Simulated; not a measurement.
Computed with an electronic-structure code on PBE0-D4/def2-TZVP structures; ΔE is electronic, products minus reactants. CCSD(T)/CBS adds triple-zeta CCSD(T) − MP2 to the extrapolated MP2 energy (def2 sets, frozen cores). Functionals use def2-TZVPP. B3LYP here is the variant with VWN-RPA as its local correlation; programs differ in this. Elements past krypton have def2 core potentials. For Ge, Sn outer-core shells are correlated without core-valence functions, which leaves a few kJ/mol of doubt a bond. Scalar relativity is left out up to krypton. One conformer a species, not always the lowest.

`CC[CH2][SnH3]` + `C[CH2][GeH]` → `C[CH2][Ge][CH2]C` + `[CH3][SnH3]`  (formal exchange of groups at a C–C bond)

```tsv
level	ΔE (kJ/mol)	difference from CCSD(T)/CBS
r2SCAN-D4	-35.1	-0.3
B3LYP-D4	-32.8	2.0
ωB97X-V	-30.0	4.8
ωB97M-V	-32.2	2.6
B2PLYP	-32.0	2.8
B3LYP	-28.4	6.4
HF/def2-TZVPP	-19.3	15.5
SCS-MP2/def2-TZVPP	-33.6	1.2
MP2/def2-QZVPP	-38.9	-4.1
CCSD/CBS(def2)	-32.3	2.5
CCSD(T)/CBS	-34.8	0
```

Largest T1 diagnostic among the species: 0.012.

The D4 term adds −4.4 kJ/mol with B3LYP and −2.5 kJ/mol with PBE0; it sums over pairs of atoms, weighted by their polarisabilities, and B3LYP, whose exchange is more repulsive, gets the larger term. In def2-TZVPP, CCSD(T) changes the Hartree–Fock value by −14.5 kJ/mol (the triples alone add −2.4 kJ/mol) and MP2 changes it by −19.3 kJ/mol.

CCSD(T)/CBS has its own doubt, a few kJ/mol and more with outer-core shells, so smaller differences from it don't rank the levels.

Wall times of runs on species here (8 to 15 atoms): PBE0-D4/def2-TZVPP single point (4 runs), 0.75 to 20 s each on 2 to 4 threads, plus one NVIDIA H100 GPU for one of the runs; PBE0-D4/def2-TZVP vibrational analysis (3 runs), 28 s to 3.3 min each on 2 to 4 threads, plus one NVIDIA H100 GPU for one of the runs. They ran on various AMD EPYC and Arm Neoverse processors (where recorded). Some hosts and some GPUs were shared, and the program was a development build.
